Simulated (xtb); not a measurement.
F₂Zn, charge +2, singlet, geometry from GFN2-xTB of the parent state (such geometries of metal compounds can be far from the true shape) (a state made from the parent by changing its charge); GFN2-xTB in xtb.

Here is a job for xtb.
```
$ xtb mol.xyz --gfn 2 --chrg 2 --uhf 0 --json

# file mol.xyz
3

Zn     0.12354814     0.24440345     0.24927362
F     -0.42372069     0.69631363    -1.38959384
F      0.01189356    -1.51099178     0.55868176
```

What does xtb print? Leave out banner, timings and long lists.


```
   ID    Z sym.   atoms
    1   30 Zn     1
    2    9 F      2, 3

           -------------------------------------------------
          |                Calculation Setup                |
           -------------------------------------------------

           -------------------------------------------------
          |                 G F N 2 - x T B                 |
           -------------------------------------------------

          ...................................................
          :                      SETUP                      :
          :.................................................:
          :  # basis functions                  12          :
          :  # atomic orbitals                  12          :
          :  # shells                            6          :
          :  # electrons                        14          :
          :  max. iterations                   250          :
          :  Hamiltonian                  GFN2-xTB          :
          :  restarted?                      false          :
          :  GBSA solvation                  false          :
          :  PC potential                    false          :
          :  electronic temp.          300.0000000     K    :
          :  accuracy                    1.0000000          :
          :  -> integral cutoff          0.2500000E+02      :
          :  -> integral neglect         0.1000000E-07      :
          :  -> SCF convergence          0.1000000E-05 Eh   :
          :  -> wf. convergence          0.1000000E-03 e    :
          :  Broyden damping             0.4000000          :
          :  net charge                          2          :
          :  unpaired electrons                  0          :
          ...................................................

 iter      E             dE          RMSdq      gap      omega  full diag
   1     -7.4733265 -0.747333E+01  0.175E+01    0.04       0.0  T
   2     -7.8903258 -0.416999E+00  0.878E+00    0.04       1.0  T
   3     -8.2722555 -0.381930E+00  0.713E+00    0.06       1.0  T
   4     -8.2629133  0.934222E-02  0.457E+00    0.08       1.0  T
   5     -7.9296787  0.333235E+00  0.767E+00    0.08       1.0  T
   6     -8.1257884 -0.196110E+00  0.514E+00    0.09       1.0  T
   7     -8.2593684 -0.133580E+00  0.176E+00    0.11       1.0  T
   8     -8.2706456 -0.112772E-01  0.113E+00    0.11       1.0  T
   9     -8.2758671 -0.522149E-02  0.435E-01    0.12       1.0  T
[...]
         :: total energy              -8.273757105412 Eh    ::
[...]
         8        0.2287           -1.2618107             -34.3356 (LUMO)
         9                         -1.1294686             -30.7344
        10                         -0.7692074             -20.9312
        11                         -0.5503857             -14.9768
        12                         -0.4016614             -10.9298
      -------------------------------------------------------------
                  HL-Gap            0.0044008 Eh            0.1198 eV
             Fermi-level           -1.2637556 Eh          -34.3885 eV

     #   Z          covCN         q      C6AA      α(0)
     1  30 Zn       1.343     0.754   115.749    21.017
     2   9 F        0.671     0.623     5.417     2.747
     3   9 F        0.671     0.623     5.417     2.747

 Mol. C6AA /au·bohr⁶  :        228.054030
 Mol. C8AA /au·bohr⁸  :      12706.913667
 Mol. α(0) /au        :         26.511529

Wiberg/Mayer (AO) data.
largest (>0.10) Wiberg bond orders for each atom

 ---------------------------------------------------------------------------
     #   Z sym  total        # sym  WBO       # sym  WBO       # sym  WBO
 ---------------------------------------------------------------------------
     1  30 Zn   1.662 --     2 F    0.831     3 F    0.831
     2   9 F    1.674 --     3 F    0.843     1 Zn   0.831
     3   9 F    1.674 --     2 F    0.843     1 Zn   0.831
 ---------------------------------------------------------------------------

Topologies differ in total number of bonds
Writing topology from bond orders to xtbtopo.mol

molecular dipole:
                 x           y           z       tot (Debye)
 q only:       -0.309      -0.610      -0.623
   full:       -0.055      -0.108      -0.110       0.416
molecular quadrupole (traceless):
                xx          xy          yy          xz          yz          zz
 q only:       -5.296      -0.922       3.519       2.111      -5.798       1.777
  q+dip:       -4.785      -0.583       3.136       2.039      -4.575       1.650
   full:       -2.703      -0.683       1.833       0.966      -3.522       0.870

           -------------------------------------------------
          | TOTAL ENERGY               -8.273757105412 Eh   |
          | GRADIENT NORM               0.046469178334 Eh/α |
          | HOMO-LUMO GAP               0.119752157533 eV   |
           -------------------------------------------------

normal termination of xtb
```
